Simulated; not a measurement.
Results of a calculation; reference values are marked as such.
Db IV, configuration [Rn] 5f14 6d2. Level of theory: Dirac Kohn-Sham, PBE, spin-unpolarised, spherical densities, finite nucleus; open shells fill j = l - 1/2 first; Fermi nuclear charge, rms radius 5.96 fm (estimated from 0.836 A^(1/3) + 0.57 fm) (a radial shooting solver on a logarithmic mesh with Libxc functionals).

X-ray form factor f0, the Fourier transform of the density (f0(0) = 102):

| sin(theta)/lambda (1/angstrom) | f0 (electrons) |
|---|---|
| 0.05 | 101.094 |
| 0.1 | 98.541 |
| 0.15 | 94.758 |
| 0.2 | 90.237 |
| 0.25 | 85.410 |
| 0.3 | 80.590 |
| 0.4 | 71.657 |
| 0.5 | 64.077 |
| 0.6 | 57.813 |
| 0.8 | 48.290 |
| 1 | 41.449 |
| 1.25 | 35.116 |
| 1.5 | 30.124 |
| 2 | 22.307 |

Time and hardware: the run behind this took 0.28 s of wall time on one thread (processor not recorded).
